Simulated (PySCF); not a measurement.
CH6N2OW, SMILES [NH]=[W]([CH3])([NH2])=[O], multiplicity 1.

Coordinates come from a B3LYP-D3(BJ)/def2-SVP optimisation. The spin state was assumed, not searched. The structure was generated by enumeration; whether it is a known compound was not checked. The def2 effective core potentials stand for the cores of W; spin–orbit coupling is left out. The values are those of a single conformer.

Two levels are set side by side: TDDFT-PBE/def2-SVPD (PySCF) and TDDFT-LC-ωPBE/def2-SVPD (PySCF). Vertical, same geometry. The lowest singlet is HOMO→LUMO 76 %, HOMO−1→LUMO 16 % with PBE and HOMO→LUMO+1 45 %, HOMO→LUMO 31 %, HOMO−1→LUMO 15 % with the other functional; states are paired by order. Differences are taken from unrounded values.

```
quantity                              TDDFT-LC-ωPBE  TDDFT-PBE  TDDFT-PBE minus TDDFT-LC-ωPBE
------------------------------------  -------------  ---------  -----------------------------
lowest singlet excitation (eV)                 5.06       4.57                          -0.49
lowest triplet excitation (TDA) (eV)           4.45       4.01                          -0.44
```

Functionals without exact exchange tend to place singlet excitations lower, as here. Differences between two approximate levels are no errors against the true value.

Rough cost on one machine, each run with all the roots and properties that it gave: TDDFT-LC-ωPBE against TDDFT-PBE about 6 times.
